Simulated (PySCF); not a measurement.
Species: C4H10Ge.
Geometry (PBE0-D3(BJ)/def2-SVP, Å), atoms numbered from 1 in this order:
```xyz
15
C4H10Ge angstrom
C      0.5525   -1.6099    1.8845
C      0.4498   -0.7639    0.8520
Ge     1.9969    0.3249    0.3647
C     -0.8123   -0.6318    0.0421
C     -1.4039    0.7740    0.0425
H      1.4730   -1.7151    2.4672
H     -0.2921   -2.2419    2.1877
H      1.7828    1.8120    0.7104
H      2.2466    0.2282   -1.1548
H      3.2295   -0.1908    1.1283
H     -0.5977   -0.9297   -1.0005
H     -1.5587   -1.3516    0.4202
H     -0.7057    1.5115   -0.3849
H     -2.3280    0.8134   -0.5534
H     -1.6437    1.1018    1.0657
```

Computed with PySCF at PBE0/pcSseg-1 and B3LYP/def2-SVPD, non-relativistic, on one gas-phase PBE0-D3(BJ)/def2-SVP geometry that isn't relaxed in the solvent. The solvent is an IEF-PCM continuum (van der Waals radii × 1.2). Only the electrostatic response of the medium enters. Spin–orbit coupling is left out although an atom past zinc is present.

Gas phase at PBE0/pcSseg-1: HOMO -7.52 eV, LUMO -0.10 eV, dipole 0.75 D.

Q: What does the continuum do to the energy, the frontier levels and the dipole at PBE0/pcSseg-1 in dichloromethane and water?

A: 
```tsv
solvent	ε	E(solvent) − E(gas) (kcal/mol)	polarisation term (kcal/mol)	distortion of the solute (kcal/mol)	HOMO (eV)	LUMO (eV)	dipole (D)
dichloromethane	8.93	-1.02	-1.08	0.06	-7.48	-0.06	0.90
water	78.36	-1.22	-1.31	0.09	-7.49	-0.06	0.93
```

The polarisation term is half the interaction of the solute with the surface charges that it induces; the rest is the cost of distorting the solute's density. The sum is the electrostatic part of solvation alone. From dichloromethane to water the lowering changes by a factor 1.20, Onsager's factor (ε − 1)/(2ε + 1) by 1.17 and ε itself by 8.8.

Q: Give the dipole vector in the frame of the coordinates (D, pointing from negative to positive charge), gas and water.

A: Gas (-0.72, -0.22, -0.02), solvent (-0.88, -0.28, -0.07). Its length changes by +24 % and its direction by 3°.

Q: Which Hirshfeld charges (PBE0/pcSseg-1) respond most in dichloromethane (means over atoms taken as equivalent)?

A: 
| atoms | environment | gas (e) | solvent (e) | change |
| --- | --- | --- | --- | --- |
| C1 | terminal =CH2 carbon | -0.103 | -0.108 | -0.005 |
| H7 | vinylic hydrogen | +0.043 | +0.046 | +0.003 |
| C2 | fully substituted alkene carbon | -0.070 | -0.073 | -0.003 |
| H11/H12 | methylene hydrogen | +0.039 | +0.042 | +0.003 |
| H6 | vinylic hydrogen | +0.041 | +0.043 | +0.002 |
| Ge3 | germanium bonded to C and 3 H | +0.291 | +0.289 | -0.002 |
| H13/H14/H15 | methyl hydrogen | +0.039 | +0.040 | +0.001 |
| H8/H9/H10 | Ge–H hydrogen | -0.072 | -0.072 | 0.000 |

Gas phase at B3LYP/def2-SVPD: HOMO -7.30 eV, LUMO -0.40 eV, dipole 0.77 D.

Q: What does the continuum do to the energy, the frontier levels and the dipole at B3LYP/def2-SVPD in dichloromethane?

A: 
| solvent | ε | E(solvent) − E(gas) (kcal/mol) | polarisation term (kcal/mol) | distortion of the solute (kcal/mol) | HOMO (eV) | LUMO (eV) | dipole (D) |
| --- | --- | --- | --- | --- | --- | --- | --- |
| dichloromethane | 8.93 | -0.90 | -0.96 | 0.06 | -7.23 | -0.32 | 0.96 |

Q: How does the static polarisability (B3LYP/def2-SVPD, frozen core, with the continuum's full static response) change?

A: 
```
         medium  isotropic (au)  principal values (au)  ⟨r²⟩ of the electrons (bohr²)
            gas            83.2       68.0, 88.1, 93.5                          829.7
dichloromethane           110.0     91.6, 111.8, 126.6                          829.5
```

The isotropic value in dichloromethane is 1.32 times the gas-phase one; no cavity-field correction is applied. ⟨r²⟩ is taken about the centre of nuclear charge.

Wall times with 15 atoms in the input: PBE0/pcSseg-1 NMR shielding (3 runs), 18 to 20 s each; TDDFT B3LYP/def2-SVPD (2 runs), 27 to 99 s each. They ran on one thread of Arm Neoverse V1. This isn't a like-for-like benchmark. The hosts were shared with other jobs, which can slow a run.
